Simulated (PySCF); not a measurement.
Match the calculated data to a structure.

All candidates are CH9FOSi3.

| technique | computed result |
| --- | --- |
| Dipole | 1.30 D [PBE0/pcSseg-1] |
| NMR, other nuclei | isotropic shieldings of nuclei other than C and H, by class: 338 (1 O), 478 (1 F), 371 (1 Si), 380 (1 Si), 471 (1 Si) ppm [GIAO PBE0/pcSseg-1] |
| Rotational structure | rotational constants A, B, C: 2.537, 0.991, 0.847 GHz [GFN2-xTB] |
| 13C NMR | chemical shifts (computed TMS as zero) by class: 80.7 (1 C) ppm [GIAO PBE0/pcSseg-1] |
| 1H NMR | chemical shifts (computed TMS as zero) by class: 5.72 (2 H), 5.06 (2 H), 4.87 (2 H), 3.47 (3 H) ppm [GIAO PBE0/pcSseg-1] |

Electronic properties: PySCF, gas phase, density fitting. Levels stand in brackets. The structure is a single GFN2-xTB conformer in the gas phase; no vibrational or solvent corrections. Each NMR value is the plain mean over a class of atoms that symmetry, rotation or inversion makes alike.

Task: Which candidate is it?
A. `C[SiH2]O[Si@H](F)[SiH3]`
B. `FC[SiH2]O[SiH2][SiH3]`
C. `C[SiH2]O[SiH2][SiH2]F`
D. `CO[SiH2][Si@H](F)[SiH3]`

Result: B. It is `FC[SiH2]O[SiH2][SiH3]`. Numbering: `[F:1][CH2:2][SiH2:3][O:4][SiH2:5][SiH3:6]`. Its formula, CH9FOSi3, gives 0 degrees of unsaturation, so no ring and no π bond. The one carbon: sp3 C–F carbon [C2] (80.7 ppm). Hydrogen classes from least to most shielded: 2 H on an oxygen-bound silicon, Si5 (5.72 ppm), 2 H on an oxygen-bound silicon, Si3 (5.06 ppm), 2 H on an sp3 C–F carbon, C2 (4.87 ppm), 3 H on an SiH3 silicon, Si6 (3.47 ppm). The other shieldings belong to: 338 ppm, siloxane oxygen [O4]; 478 ppm, alkyl fluorine [F1]; 371 ppm, oxygen-bound silicon [Si5]; 380 ppm, oxygen-bound silicon [Si3]; 471 ppm, SiH3 silicon [Si6]. The optimised geometry has point group C1 and is an asymmetric top.

The others, at the same levels:
- `CO[SiH2][Si@H](F)[SiH3]` fails: its computed 13C shifts are 54.6 (1 C) ppm, 1H shifts are 6.58 (1 H), 5.56 (1 H), 5.05 (1 H), 3.85 (3 H), 3.46 (3 H) ppm and rotational constant A is 3.468 GHz (against 2.537 GHz).
- `C[SiH2]O[Si@H](F)[SiH3]` fails: its computed 13C shifts are 0.2 (1 C) ppm, 1H shifts are 5.53 (1 H), 5.34 (1 H), 5.22 (1 H), 3.32 (3 H), 0.32 (3 H) ppm and rotational constant A is 2.304 GHz (against 2.537 GHz).
- `C[SiH2]O[SiH2][SiH2]F` fails: its computed 13C shifts are -0.9 (1 C) ppm, 1H shifts are 5.66 (2 H), 5.60 (2 H), 5.07 (2 H), 0.28 (3 H) ppm and rotational constant A is 4.547 GHz (against 2.537 GHz).

Each candidate is one conformer, not necessarily the lowest. Dipoles, sizes and rotational constants follow the conformer. The torsions of the flexible species, by atom-mapped SMILES:
- `[F:1][CH2:2][SiH2:3][O:4][SiH2:5][SiH3:6]`: F1–C2–Si3–O4 -56°, C2–Si3–O4–Si5 29°, Si3–O4–Si5–Si6 67°
- `[CH3:1][O:2][SiH2:3][Si@H:4]([F:5])[SiH3:6]`: C1–O2–Si3–Si4 54°, O2–Si3–Si4–F5 -83°
- `[CH3:1][SiH2:2][O:3][Si@H:4]([F:5])[SiH3:6]`: C1–Si2–O3–Si4 45°, Si2–O3–Si4–F5 71°
- `[CH3:1][SiH2:2][O:3][SiH2:4][SiH2:5][F:6]`: C1–Si2–O3–Si4 48°, Si2–O3–Si4–Si5 -141°, O3–Si4–Si5–F6 174°

Time and hardware: 7 timed runs behind this (inputs of 15 atoms) took 15 to 86 s of wall time each (median 38 s), on one thread of various Arm Neoverse and Intel Xeon processors (where recorded). Some hosts were shared, so the times are rough.
